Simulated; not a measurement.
Md14+, configuration [Hg] 5f6 6p1 (the NIST ground configuration). Method: non-relativistic Kohn-Sham, TPSS, spin-polarised, spherical densities, point nucleus; open shells are filled with parallel spins first (spin-orbit coupling, left out, can overturn this in heavy ions); meta-GGA in the generalised Kohn-Sham scheme; relativity is left out, which matters for an element this heavy; computed with a radial shooting solver on a logarithmic mesh with Libxc functionals.

X-ray form factor f0, the Fourier transform of the density (f0(0) = 87):

| sin(theta)/lambda (1/angstrom) | f0 (electrons) |
|---|---|
| 0.05 | 86.578 |
| 0.1 | 85.342 |
| 0.15 | 83.376 |
| 0.2 | 80.807 |
| 0.25 | 77.785 |
| 0.3 | 74.467 |
| 0.4 | 67.508 |
| 0.5 | 60.808 |
| 0.6 | 54.821 |
| 0.8 | 45.311 |
| 1 | 38.495 |
| 1.25 | 32.264 |
| 1.5 | 27.261 |
| 2 | 19.409 |

The run behind this took 0.27 s of wall time on one thread (processor not recorded).
